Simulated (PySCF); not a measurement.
Species: Cu(SMe2)(SMe), C3H9CuS2 (singlet state).
Bonds: Cu1–S2, Cu1–S11, S2–C3, S2–C4, S11–C12. Hydrogens: H5, H6, H7 on C3; H8, H9, H10 on C4; H13, H14, H15 on C12.

The calculation used PBE0-D3(BJ)/def2-SVP geometry optimisation, gas phase (PySCF).

**Question.** What internal coordinates does the optimisation give?

**Answer.** 
| bond | length (Å) |
| --- | --- |
| Cu1–S2 | 2.219 |
| Cu1–S11 | 2.142 |
| S2–C3, S2–C4 | 1.809 |
| C3–H5 and 5 like bonds | 1.098 |
| S11–C12 | 1.828 |
| C12–H13, C12–H14, C12–H15 | 1.100 |

Bonds in one row agree within 0.01 Å and their mean is given. A selection of angles:
| angle | degrees |
| --- | --- |
| S2–Cu1–S11 | 175.2 |
| Cu1–S2–C3 | 104.1 |
| C3–S2–C4 | 100.7 |
| S2–C3–H5 | 111.0 |
| S2–C3–H6 | 109.7 |
| S2–C3–H7 | 106.8 |
| H5–C3–H6 | 110.7 |
| H5–C3–H7 | 109.2 |
| Cu1–S11–C12 | 102.3 |
| S11–C12–H13 | 112.4 |
| S11–C12–H14 | 107.9 |
| H13–C12–H14 | 107.6 |
| H13–C12–H15 | 108.6 |

The 2 Cu–S bonds span 2.142 Å (Cu1–S11) to 2.219 Å (Cu1–S2), a spread of 0.077 Å. S2 (sulfur bonded to 2 C and Cu) is pyramidal (angles 104.1°, 103.6° and 100.7°, sum 308.3°, 0.83 Å off the plane of its three neighbours). Cu1 (copper bonded to 2 S) is almost linear (angle 175.2°).

Point group: near Cs, missed by 0.28 Å at most; the miss may be what the optimiser left on a soft mode. Whether it is a minimum is left open (no frequencies).

Cost: the PBE0-D3(BJ)/def2-SVP geometry optimisation behind this (15 atoms in its input) took 88 s of wall time on one thread of Arm Neoverse V1, with a peak memory of 0.62 GiB. The host was shared with other jobs.
